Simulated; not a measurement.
Zn2+, 28 electrons, occupied as [Ne] 3p6 3d10 4d2 (not the ground configuration). Method: Dirac Kohn-Sham, PBE, spin-unpolarised, spherical densities, finite nucleus; open shells fill j = l - 1/2 first; Fermi nuclear charge, rms radius 3.9283 fm; computed with a radial shooting solver on a logarithmic mesh with Libxc functionals.

Normalised radial functions P(r) = r R(r) (large component), r in bohr:

r          3d5/2    4d3/2
0.005108  0.0000   0.0000
0.006758  0.0001   0.0000
0.008942  0.0002   0.0001
0.01183   0.0005   0.0001
0.01565   0.0011   0.0003
0.02055   0.0024   0.0007
0.02719   0.0052   0.0014
0.03597   0.0111   0.0030
0.0476    0.0230   0.0061
0.06298   0.0463   0.0122
0.08332   0.0896   0.0234
0.1094    0.1626   0.0423
0.1447    0.2828   0.0731
0.1915    0.4573   0.1172
0.2533    0.6773   0.1714
0.3352    0.9053   0.2235
0.4435    1.0759   0.2526
0.5822    1.1195   0.2350
0.7703    1.0101   0.1531
1.019     0.7798   0.0058
1.348     0.5042  -0.1903
1.784     0.2623  -0.3971
2.342     0.1066  -0.5526
3.099     0.0298  -0.5959
4.1       0.0051  -0.4712
5.425     0.0004  -0.2579
7.178     0.0000  -0.0910
9.497     0.0000  -0.0179

3d5/2: eigenvalue -56.503 eV, 0 radial nodes, <r> = 0.773 bohr, 90 % of the charge inside 1.29 bohr. 4d3/2: eigenvalue -12.327 eV, 1 radial node at r = 1.03 bohr, <r> = 3.31 bohr, 90 % of the charge inside 4.93 bohr.

The calculation behind this needed 0.09 s of wall time on one thread (processor not recorded).
